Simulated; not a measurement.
Reactions of C$_{2}$H$_{4}$BClSi (`[SiH3]C1=C(Cl)B1`).

Gas-phase electronic energies from the program, PBE0-D4/def2-TZVP geometries. CCSD(T)/CBS adds triple-zeta CCSD(T) − MP2 to the extrapolated MP2 energy (def2 sets, frozen cores). Double bonds are as drawn, so ΔE can hold a change between cis and trans. DFT in def2-TZVPP. For Ga, Se outer-core shells are correlated without core-valence functions, which leaves a few kJ/mol of doubt a bond. Scalar relativity is left out up to krypton. One conformer a species, not always the lowest.

```
                                                                          reaction  CCSD(T)/CBS(def2) (kJ/mol)
`[SiH3]C1=C(Cl)B1` + `C[O][Ga]([OH])[SH]` → `C[O][Ga]([SH])[O][SiH3]` + `ClC1=CB1`                           ?
         `[SiH3]C1=C(Cl)B1` + `CC(=N)[SiH3]` → `C/C([SiH3])=N\[SiH3]` + `ClC1=CB1`                           ?
                   `[SiH3]C1=C(Cl)B1` + acetic acid → `CC(=O)O[SiH3]` + `ClC1=CB1`                         -61
                 `[SiH3]C1=C(Cl)B1` + `N=C[SeH]` → `[SiH3]/N=C\[SeH]` + `ClC1=CB1`                         -26
       `[SiH3]C1=C(Cl)B1` + `C=C[Si](N)(O)F` → `C=C[Si](N)(F)O[SiH3]` + `ClC1=CB1`                         -84
         `[SiH3]C1=C(Cl)B1` + `F[SiH2][SeH]` → `[SiH3][SiH2][SeH]` + `FC1=C(Cl)B1`                         243
               `[SiH3]C1=C(Cl)B1` + `O[SiH](F)F` → `F[SiH](F)O[SiH3]` + `ClC1=CB1`                         -84
```

Problem. Fill in the missing values. (Best estimate.)

Solution. The program gave: `[SiH3]C1=C(Cl)B1` + `C[O][Ga]([OH])[SH]` → `C[O][Ga]([SH])[O][SiH3]` + `ClC1=CB1`: -79.6 kJ/mol; `[SiH3]C1=C(Cl)B1` + `CC(=N)[SiH3]` → `C/C([SiH3])=N\[SiH3]` + `ClC1=CB1`: -4.8 kJ/mol.

Largest T1 diagnostic: 0.015, for `CC(=O)O`.

Wall times of runs on species here (6 to 15 atoms): PBE0-D4/def2-TZVPP single point (17 runs), 1.1 to 11 s each on 2 to 4 threads, plus one NVIDIA H100 GPU for 2 of the runs; PBE0-D4/def2-TZVP vibrational analysis (12 runs), 34 s to 7.6 min each on 2 to 4 threads. They ran on various AMD EPYC, Arm Neoverse and Intel Xeon processors (where recorded). Some hosts and some GPUs were shared, so the times are rough. The program was a development build.
